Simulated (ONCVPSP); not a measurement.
## fermium (Fm), ONCV: configuration errors across variants

* Element: Fm (Z = 100)
* Generator: ONCVPSP 4.0.1
* Type: optimised norm-conserving Vanderbilt (ONCV)
* Functional: revPBE
* Relativity: scalar-relativistic
* Frozen core: [Xe] 4f14
* Valence charge: 32
* Reference configuration: 5d10 5f12 6s2 6p6 (charge +2)
* Partial waves: 6s: rc 1.50 bohr, ncon 3, nbas 8, qcut 5.2 1/bohr, 2 projectors, debl 1.3 Ha; 6p: rc 2.45 bohr, ncon 4, nbas 7, qcut 4.7 1/bohr, 2 projectors, debl 2.8 Ha; 5d: rc 1.05 bohr, ncon 4, nbas 9, qcut 14.6 1/bohr, 2 projectors, debl 1.8 Ha; 5f: rc 1.05 bohr, ncon 5, nbas 9, qcut 10 1/bohr, 1 projector
* Local potential: polynomial inside 0.80 bohr (lpopt 5, dvloc0 3 Ha)
* Core correction: none

In the s channel the program set the typed energies aside and used -2.750, 0.250 Ha. In the d channel the program set the typed energies aside and used -5.553, 0.250 Ha.

All-electron excitation energies from the reference (eV): (1) 5d10 5f12 6s2 6p6 7s2 -19.113; (2) 5d10 5f12 6s2 6p6 7s1 -12.488; (3) 5d10 5f11 6s2 6p6 27.100; (4) 5d10 5f12 6s2 6p6 7p2 -12.165.

A true bound ghost makes a file unfit for plane-wave use even where its test errors are small: the radial tests pick states by their node count and pass the ghost by.

Errors AE − PS in meV (a dash: test not solved or not reliable):

```tsv
change	(1)	(2)	(3)	(4)	bound ghosts	GHOST(+) flags above zero
base	+15	+9.4	+95	+12	s, p	none
local potential polynomial inside 0.80 bohr (lpopt 5, dvloc0 -2 Ha)	+15	+9.5	+96	+12	s, p	s
local potential polynomial inside 0.80 bohr (lpopt 5, dvloc0 -1 Ha)	+15	+9.4	+95	+12	s, p	s
local potential polynomial inside 0.80 bohr (lpopt 5, dvloc0 1.5 Ha)	+15	+9.4	+95	+12	s, p	s
local potential polynomial inside 0.80 bohr (lpopt 5, dvloc0 4 Ha)	+15	+9.4	+95	+12	s, p	s
local potential polynomial inside 0.80 bohr (lpopt 5, dvloc0 5.5 Ha)	+15	+9.4	+95	+12	s, p	s
local potential polynomial inside 0.80 bohr (lpopt 5, dvloc0 8 Ha)	+15	+9.3	+94	+11	s, p	s, f
```

(1) Give the same row for: local potential polynomial inside 0.80 bohr (lpopt 5, dvloc0 9.5 Ha).

## Answers

(1) +15, +9.3, +101, +11; bound ghosts: s, p; GHOST(+) flags above zero: s, f.

Timing: 8 timed runs behind this took 8.6 to 9.6 s of wall time each (median 8.8 s), on one thread (processor not recorded).
